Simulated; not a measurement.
H5BNSi, SMILES `N[B-][SiH3]` (charge -1, multiplicity 1).

Cartesian coordinates (Å):
```xyz
8

N      1.6843     0.2339    -0.0138
B      0.6560     0.1312     0.9550
Si    -1.1770    -0.1590     0.1240
H      2.6443     0.3768     0.2479
H      1.5696     0.1769    -1.0260
H     -2.1602     0.9153     0.5100
H     -1.8361    -1.4234     0.6102
H     -1.3809    -0.2517    -1.4073
```
Charge -1, spin multiplicity 1.

Question: Give the natural occupations of the active orbitals, the CASSCF energy and the corrected energy for frozen-core SC-NEVPT2@CASSCF(6e,6o)/aug-cc-pVTZ // PBE0-D3(BJ)/def2-TZVPD.

Answer: 
```json
{
  "natural_occupations": "1.98, 1.98, 1.97, 0.02, 0.02, 0.02",
  "CASSCF energy": "-371.0312 Ha",
  "corrected_energy": "-371.4093 Ha"
}
```
